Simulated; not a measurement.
`[SiH3][O][Zn][SH]` + H₂ → `[SiH3][O][ZnH]` + H₂S at 700 K and 1 bar (hydrogenolysis of a Zn–S bond).

Gas-phase electronic energies from the program, PBE0-D4/def2-TZVP geometries. CCSD(T)/CBS is the MP2 limit (def2-TZVPP, def2-QZVPP) plus CCSD(T) − MP2 in def2-TZVPP, frozen cores. This one scheme is used for every species. Scalar relativity is left out up to krypton. Each species was taken in one conformer, which may not be the lowest.

```csv
species,CCSD(T)/CBS energy (Eh),H − E (kJ/mol),S (J/(mol·K))
`[SiH3][O][Zn][SH]`,-2542.90887,172.8,494.8
H₂,-1.17544,46.8,155.3
`[SiH3][O][ZnH]`,-2145.08513,151.0,416.1
H₂S,-398.97279,64.8,236.9
```

H − E and S are ideal-gas, rigid-rotor, harmonic terms from PBE0-D4/def2-TZVP, for one conformer and one mirror image of each species. For small species the MP2-based limit differs from directly extrapolated CCSD(T) by up to some mEh (0.8 for H₂); such offsets cancel only in part. 1 Eh = 2625.50 kJ/mol, R = 8.31446 J/(mol·K).

**Question.** By hand: ΔE, ΔH, ΔS and ΔG.

**Answer.** ΔE = (-2145.08513) + (-398.97279) − (-2542.90887) − (-1.17544) = 0.02639 Eh = 69.3 kJ/mol. Δ(H − E) = 151.0 + 64.8 − 172.8 − 46.8 = -3.8, so ΔH = 65.5 kJ/mol. ΔS = 416.1 + 236.9 − 494.8 − 155.3 = 2.9 J/(mol·K). ΔG = 65.5 − 700 × (2.9)/1000 = 63.5 kJ/mol.

**Question.** By hand: the equilibrium constant, and the temperature at which ΔG would vanish if ΔH and ΔS stayed fixed.

**Answer.** log₁₀ K = −ΔG/(RT ln 10) = -4.7. ΔG = 0 at ΔH/ΔS = 22586 K, far beyond where these terms or the molecules hold.

The number of gas molecules stays the same, so ΔS is small and ΔH decides. A doubt of 5 kJ/mol in ΔE shifts log₁₀ K by 0.4 here. Other conformers and mirror images would add mixing entropy, several J/(mol·K) or more a flexible species. Modes under 60 cm⁻¹, often nearly free rotors, make the harmonic entropy too high. These are equilibria of isolated gas molecules and say nothing of rates. Largest T1 diagnostic: 0.016 (customary marks: 0.02 for closed shells, 0.045 for open ones).

Wall-clock times of runs on species here (2 to 8 atoms): CCSD(T)/def2-TZVPP single point (2 runs), 0.1 to 0.3 s each on 2 threads; PBE0-D4/def2-TZVPP single point (4 runs), 0.05 to 1.8 s each on 2 to 4 threads; CCSD(T)/def2-QZVPP single point (2 runs), 0.15 to 8 s each on 2 threads; PBE0-D4/def2-TZVP relaxation (4 runs), 0.15 to 45 s each on 2 to 4 threads; PBE0-D4/def2-TZVP vibrational analysis (4 runs), 0.15 to 55 s each on 2 to 4 threads. The processor was Intel Xeon 6975P-C (where recorded). Some hosts were shared with other jobs. The program was a development build.
